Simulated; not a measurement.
A set of 12 reactions (ligand exchange), with CCSD(T)/CBS values in kJ/mol:

```
                                                                                              reaction      ΔE
                                               `BC1=C(C)S1` + `CCN[SiH3]` → `BN([SiH3])CC` + `CC1=CS1`   -75.4
                                                            `C[B](C)[SnH3]` + HI → `[SnH3][I]` + `CBC`  -118.8
                                 `[CH3][Nb]([NH2])(=[O])[OH]` + H–F → `[NH2][Nb](=[O])([OH])[F]` + CH₄  -179.1
                               `C=C(I)[CH2][AlH2]` + `OC[SiH](F)F` → `F[SiH](F)C[O][AlH2]` + `C=C(C)I`  -128.4
                                         `C[SiH2]C[SiH2]F` + `[SiH3]S` → `F[SiH2]S[SiH3]` + `C[SiH2]C`   -57.8
                                                               `N[SiH](O)S` + H–F → `N[SiH](O)F` + H₂S   -94.6
                          `[SiH3]OC[SiH2]Cl` + `[OH][SnH2][Cl]` → `[SiH3][O][SnH2][Cl]` + `OC[SiH2]Cl`   -17.1
`[SiH3][GeH2][GeH2][SiH2][GeH3]` + `C[O][AlH][SH]` → `C[O][AlH][S][SiH3]` + `[GeH3][SiH2][GeH2][GeH3]`   -34.4
                                                          `NB(O)O[SiH3]` + HBr → `NB(Br)O[SiH3]` + H₂O    23.7
                                  `C[SiH2]C[SiH2]O` + `[NH2][AlH2]` → `O[SiH2][NH][AlH2]` + `C[SiH2]C`   -63.3
                                                         `ClC[SiH2]Cl` + H₂Se → `ClC[SiH2][SeH]` + HCl    32.3
                      `FC#[C][GeH2][SiH3]` + `[OH][SnH2][Cl]` → `[SiH3][O][SnH2][Cl]` + `FC#[C][GeH3]`   -86.0
```

Program: an electronic-structure code. Geometries: PBE0-D4/def2-TZVP. ΔE: electronic, gas phase. CCSD(T)/CBS is the MP2 limit (def2-TZVPP, def2-QZVPP) plus CCSD(T) − MP2 in def2-TZVPP, frozen cores. This one scheme is used for every species. Functionals use def2-TZVPP. B3LYP here is the variant with VWN-RPA as its local correlation; programs differ in this. Elements past krypton have def2 core potentials. For Br, Ge, I, Nb, Se, Sn outer-core shells are correlated without core-valence functions, which leaves a few kJ/mol of doubt a bond. Scalar relativity is left out up to krypton. One conformer a species, not always the lowest. Close contacts that the SMILES don't draw, and that count in the energies: Al···I 2.94 Å in `C=C(I)[CH2][AlH2]`.

(1) Give the mean, mean absolute and largest difference (level minus CCSD(T)/CBS, kJ/mol) for: r2SCAN-D4, B3LYP-D4, B2PLYP, r2SCAN, PBE0, B3LYP, HF/def2-TZVPP, MP2/def2-TZVPP, SCS-MP2/def2-TZVPP, CCSD/def2-TZVPP, CCSD(T)/def2-TZVPP, HF/def2-QZVPP, SCS-MP2/def2-QZVPP, MP2/CBS(def2). (Best estimate.)

The largest T1 diagnostic in the set is 0.022, for `[NH2][Nb](=[O])([OH])[F]` (customary mark 0.02).

CCSD(T)/CBS is a level of theory with its own doubt, and the functionals carry their triple-zeta basis error, so these figures describe this set and don't rank the functionals.

## Answers

(1) The calculation gave: 
| level | mean | mean absolute | largest |
| --- | --- | --- | --- |
| r2SCAN-D4 | 2.0 | 6.6 | 27.8 |
| B3LYP-D4 | 0.4 | 5.4 | 17.9 |
| B2PLYP | -1.6 | 7.1 | -18.4 |
| r2SCAN | 1.7 | 7.1 | 28.5 |
| PBE0 | 3.8 | 6.3 | 19.2 |
| B3LYP | -0.7 | 9.6 | -23.7 |
| HF/def2-TZVPP | -10.7 | 17.6 | -37.2 |
| MP2/def2-TZVPP | -0.8 | 2.0 | -4.5 |
| SCS-MP2/def2-TZVPP | -2.9 | 4.7 | -10.1 |
| CCSD/def2-TZVPP | -0.5 | 4.8 | -10.1 |
| CCSD(T)/def2-TZVPP | 1.1 | 3.0 | 11.4 |
| HF/def2-QZVPP | -11.5 | 18.5 | -38.4 |
| SCS-MP2/def2-QZVPP | -3.8 | 4.7 | -10.7 |
| MP2/CBS(def2) | -1.9 | 3.4 | -7.9 |

Wall-clock times of runs on species here (2 to 17 atoms): PBE0-D4/def2-TZVPP single point (44 runs), 0.15 to 10 s each on 2 to 4 threads, plus one NVIDIA H100 GPU for 3 of the runs; B3LYP-D4/def2-TZVPP single point (44 runs), 0.25 to 18 s each on 2 to 4 threads, plus one NVIDIA H100 GPU for 3 of the runs; CCSD(T)/def2-QZVPP single point (11 runs), 0.75 to 77 s each on 2 threads, plus one NVIDIA H100 GPU for 2 of the runs; MP2/def2-QZVPP single point (33 runs), 3.4 to 62 s each on 2 to 4 threads, plus one NVIDIA H100 GPU for 3 of the runs; CCSD(T)/def2-TZVPP single point (44 runs), 0.25 s to 24 min each on 2 to 4 threads, plus one NVIDIA H100 GPU for 5 of the runs; PBE0-D4/def2-TZVP vibrational analysis (34 runs), 0.8 s to 9.3 min each on 2 to 4 threads, plus one NVIDIA H100 GPU for one of the runs. They ran on various AMD EPYC, Arm Neoverse and Intel Xeon processors (where recorded). Some hosts and some GPUs were shared with other jobs. The program was a development build.
